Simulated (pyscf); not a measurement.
## Insertion: Cl–Ga [singlet] + HO–SiH₃ → HO–Ga(SiH₃)–Cl

Gas phase, singlet surface, charge 0. Bonds broken: O3–Si4. Bonds formed: Ga1–O3, Ga1–Si4. PySCF, gas phase, ωB97X-D3(BJ)/def2-SVP geometries. MP2 and CC: frozen core, UHF for open shells. ΔMP2 is the change of the MP2 total energy from the triple- to the quadruple-zeta basis.

Transition state (Å):

```xyz
8

Ga    -0.3505     0.6078     1.2707
Cl    -0.7518     0.1527     3.3354
O     -0.1858    -0.9292     0.1373
Si    -0.0700     0.6033    -1.1749
H     -0.3629    -1.8698    -0.0092
H     -0.2366     2.0509    -1.5560
H      1.3376     0.2923    -1.5440
H     -1.0955    -0.0681    -2.0278
```

One imaginary mode, 226i cm⁻¹; descent along it reached the two sides named, in the forms told below.

| bond | change | reactant side (Å) | saddle | product side |
|---|---|---|---|---|
| O3–Si4 | breaks | 1.686 | 2.021 | 3.6 |
| Ga1–O3 | forms | 2.425 | 1.917 | 1.778 |
| Ga1–Si4 | forms | 3.9 | 2.462 | 2.371 |

Electronic energies relative to the separated reactants (kJ/mol):

```tsv
level	barrier	reaction energy	reverse barrier
ωB97X-D3(BJ)/def2-TZVP	103.3	-20.2	123.5
PBE/def2-TZVP	97.7	+0.5	97.2
r²SCAN/def2-TZVP	95.1	-13.5	108.5
B3LYP-D3(BJ)/def2-TZVP	126.8	+19.6	107.2
PBE0-D3(BJ)/def2-TZVP	100.9	-9.9	110.8
M06-2X/def2-TZVP	113.6	+1.8	111.7
ωB97M-D3(BJ)/def2-TZVP	125.7	+17.3	108.4
HF/def2-TZVP	186.7	+33.4	153.2
MP2/def2-QZVPP	108.7	-9.0	117.6
CCSD/def2-TZVPP	125.9	-3.1	129.0
CCSD(T)/def2-TZVPP	113.4	-9.1	122.4
CCSD(T)/def2-TZVPP + ΔMP2(QZVPP)	117.2	-2.0	119.2
```

With CCSD(T)/def2-TZVPP + ΔMP2(QZVPP) energies and thermal terms (ideal gas, 1 atm, RRHO with modes under 100 cm⁻¹ raised to 100, one conformer, R ln 2 for chiral ones without a mode under 150 cm⁻¹), in kJ/mol:

```tsv
T (K)	ΔH‡	ΔG‡	ΔH	ΔG
298	115.7	160.1	-0.9	+39.5
600	117.4	204.4	+3.6	+78.7
900	119.0	247.5	+7.8	+115.4
1200	120.6	290.1	+11.8	+150.6
```

On the reactant side the descent ends in a bound adduct, 41.9 kJ/mol under the separated species and 145.2 kJ/mol under the saddle at ωB97X-D3(BJ)/def2-TZVP. The product's structure keeps a small imaginary mode of 26i cm⁻¹, so it isn't quite a minimum, and its free energies are less certain for it. This is the saddle that the search found; another between the same sides may lie lower. The CCSD(T) − MP2 part came from the unnamed code, without density fitting, on the same reference. The frozen core leaves the outer d or s,p core shells of the metals and heavy elements correlated in the MP2 and CC values, and def2-TZVPP describes them poorly, which can shift differences by a few kcal/mol. Elements up to Kr have no core potential and no relativistic terms here.
